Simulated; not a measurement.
Program: an electronic-structure code.

Input file:

```yaml
crystal:
  periodic: [false, false, false]
  atoms:
    - { symbol: Cl, position_ang: [-1.085584, 2.231906, 0.156652] }
    - { symbol: C, position_ang: [0.214751, 0.958742, 0.396058] }
    - { symbol: O, position_ang: [-0.295928, -0.144449, 1.081292] }
    - { symbol: Ge, position_ang: [-0.0547, -1.17581, -0.406213] }
    - { symbol: O, position_ang: [0.644524, 0.456254, -0.832864] }
    - { symbol: H, position_ang: [1.00949, 1.480947, 0.950387] }
    - { symbol: H, position_ang: [0.990726, -2.28757, -0.241528] }
    - { symbol: H, position_ang: [-1.331179, -1.57732, -1.159485] }
basis:
  gaussian: { orbitals: def2-SVP }
hamiltonian:
  xc: b3lyp
  dispersion: d4
md:
  timestep: 0.5
  n_steps: 25
  ensemble: npt_langevin
  temperature: 1000.0
  initial_velocities: maxwell_boltzmann
  seed: 649853
  friction: 0.05
  pressure: 1.0
scf:
  lower_state_search: "off"
```

Run as:

```bash
$ dft run input.yaml --threads 2 --pin off --max-ram 3072MiB --backend cpu --events-out ev --progress --plain --runs-dir out
```

Task: What does the program answer?

Result: The program refused the input.

```
Error: invalid value for `basis.gaussian`: such a run doesn't read md.pressure; remove what it names
```

Run time: the B3LYP-D4/def2-SVP dynamics run behind this (8 atoms in its input) lasted 0.03 s of wall time on 2 threads of Arm Neoverse N1. The host was shared, so the time is rough. The program was a development build.
